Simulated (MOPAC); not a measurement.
Input file for MOPAC: AM1 on H5InO (SMILES O.[InH3]), a point of a bond scan (R = 1.447 Å).

```
AM1 1SCF PRECISE CHARGE=0 THREADS=1
H5InO

In    -0.36095221 1     0.17309919 1    -0.05440383 1
H     -0.82083159 1     0.51181412 1     1.57891590 1
H      0.36856977 1     1.41742178 1    -1.02914216 1
H     -0.94566902 1    -1.26456799 1    -0.84299448 1
O      1.83588546 1    -0.87356374 1     0.37552369 1
H      2.88976147 1    -0.14183344 1    -0.29382337 1
H      1.85903622 1    -1.77227471 1     0.02552668 1
```

Output:

```
*******************************************************************************
 **                                                                           **
 **                              MOPAC v23.2.5                                **
 **                                                                           **
 *******************************************************************************
 ** MOPAC's Digital Object Identifier: https://doi.org/10.5281/zenodo.6511958 **
 **                                                                           **
 ** Please cite the open-source release paper for use of this MOPAC version:  **
 ** J. E. Moussa and J. J. P. Stewart (2026)                                  **
 ** MOPAC: An open-source semiempirical molecular orbital program             **
 ** J. Open Source Softw., 11(119), 8025, https://doi.org/10.21105/joss.08025 **
 *******************************************************************************

                              AM1 CALCULATION RESULTS

 *******************************************************************************
 *  AM1        - The AM1 Hamiltonian to be used
 *
 *
 *
 *                 CHARGE ON SYSTEM = 0
 *
 *
 *
 *  PRECISE    - TIGHTER CRITERIA TO BE USED
 *  1SCF       - DO 1 SCF AND THEN STOP
 *  THREADS=1  - MULTI-THREADING NOT USED
 *  T=         - A TIME OF 172800.0 SECONDS REQUESTED
 *  DUMP=N     - RESTART FILE WRITTEN EVERY 7200.0 SECONDS REQUESTED
 *******************************************************************************
AM1 1SCF PRECISE CHARGE=0 THREADS=1
 H5InO

   ATOM   CHEMICAL          X               Y               Z
  NUMBER   SYMBOL      (ANGSTROMS)     (ANGSTROMS)     (ANGSTROMS)

     1      In         -0.36095221  *   0.17309919  *  -0.05440383  *
     2       H         -0.82083159  *   0.51181412  *   1.57891590  *
     3       H          0.36856977  *   1.41742178  *  -1.02914216  *
     4       H         -0.94566902  *  -1.26456799  *  -0.84299448  *
     5       O          1.83588546  *  -0.87356374  *   0.37552369  *
     6       H          2.88976147  *  -0.14183344  *  -0.29382337  *
     7       H          1.85903622  *  -1.77227471  *   0.02552668  *



          CARTESIAN COORDINATES

    NO.       ATOM           X           Y           Z

     1        In         -0.3610      0.1731     -0.0544
     2         H         -0.8208      0.5118      1.5789
     3         H          0.3686      1.4174     -1.0291
     4         H         -0.9457     -1.2646     -0.8430
     5         O          1.8359     -0.8736      0.3755
     6         H          2.8898     -0.1418     -0.2938
     7         H          1.8590     -1.7723      0.0255

  H: (AM1): M.J.S. DEWAR ET AL, J. AM. CHEM. SOC. 107 3902-3909 (1985)
  O: (AM1): M.J.S. DEWAR ET AL, J. AM. CHEM. SOC. 107 3902-3909 (1985)
 In: (AM1): J. J. P. STEWART, J. MOL. MOD., 10, 155-164 (2004)

           Empirical Formula: H5 O In  =     7 atoms



      MOLECULAR POINT GROUP   :   C1


      RHF CALCULATION, NO. OF DOUBLY OCCUPIED LEVELS = 7


 -------------------------------------------------------------------------------
 AM1 1SCF PRECISE CHARGE=0 THREADS=1
 H5InO



     1SCF WAS SPECIFIED, SO BFGS WAS NOT USED
     SCF FIELD WAS ACHIEVED


                              AM1 CALCULATION
                                                       MOPAC v23.2.5 Linux




          FINAL HEAT OF FORMATION =         26.18086 KCAL/MOL =     109.54072 KJ/MOL


          COSMO AREA              =        100.16 SQUARE ANGSTROMS
          COSMO VOLUME            =         81.20 CUBIC ANGSTROMS

          IONIZATION POTENTIAL    =         10.114368 EV
          HOMO LUMO ENERGIES (EV) =        -10.114 -1.311
          NO. OF FILLED LEVELS    =          7
          MOLECULAR WEIGHT        =        135.8589         POINT GROUP:  C1

          MOLECULAR DIMENSIONS (Angstroms)

            Atom       Atom       Distance
            H     6    H     2     4.20748
            H     3    H     7     3.42212
            H     4    H     2     2.71190


          SCF CALCULATIONS        =          1





   ATOM   CHEMICAL          X               Y               Z
  NUMBER   SYMBOL      (ANGSTROMS)     (ANGSTROMS)     (ANGSTROMS)

     1      In         -0.36095221  *   0.17309919  *  -0.05440383  *
     2       H         -0.82083159  *   0.51181412  *   1.57891590  *
     3       H          0.36856977  *   1.41742178  *  -1.02914216  *
     4       H         -0.94566902  *  -1.26456799  *  -0.84299448  *
     5       O          1.83588546  *  -0.87356374  *   0.37552369  *
     6       H          2.88976147  *  -0.14183344  *  -0.29382337  *
     7       H          1.85903622  *  -1.77227471  *   0.02552668  *

                             CARTESIAN COORDINATES

   1   In       -0.360952210     0.173099190    -0.054403830
   2    H       -0.820831590     0.511814120     1.578915900
   3    H        0.368569770     1.417421780    -1.029142160
   4    H       -0.945669020    -1.264567990    -0.842994480
   5    O        1.835885460    -0.873563740     0.375523690
   6    H        2.889761470    -0.141833440    -0.293823370
   7    H        1.859036220    -1.772274710     0.025526680


           Empirical Formula: H5 O In  =     7 atoms



      MOLECULAR POINT GROUP   :   C1


                  EIGENVALUES
 -35.93125 -17.95486 -16.69880 -14.68219 -13.19950 -10.19037 -10.11437  -1.31124
   0.27985   1.59797   2.26314   2.39315   4.65497


              NET ATOMIC CHARGES AND DIPOLE CONTRIBUTIONS

  ATOM NO.   TYPE          CHARGE      No. of ELECS.   s-Pop       p-Pop
    1         In          -0.276759        3.2768     1.33876     1.93800
    2          H           0.049418        0.9506     0.95058
    3          H           0.009338        0.9907     0.99066
    4          H           0.017087        0.9829     0.98291
    5          O          -0.368018        6.3680     1.86725     4.50077
    6          H           0.350718        0.6493     0.64928
    7          H           0.218216        0.7818     0.78178
 DIPOLE           X         Y         Z       TOTAL
 POINT-CHG.     3.795    -0.701    -0.800     3.942
 HYBRID         0.679    -0.590    -0.366     0.971
 SUM            4.474    -1.292    -1.166     4.800


          ATOMIC ORBITAL ELECTRON POPULATIONS

     Atom    s        px        py        pz
    1 In   1.33876   0.35469   0.74978   0.83353
    2  H   0.95058
    3  H   0.99066
    4  H   0.98291
    5  O   1.86725   1.55132   1.28196   1.66749
    6  H   0.64928
    7  H   0.78178

 **********************
 *                    *
 * JOB ENDED NORMALLY *
 *                    *
 **********************




 == MOPAC DONE ==
```

The run finished.

Cost: around 0.020 core-seconds (rough).
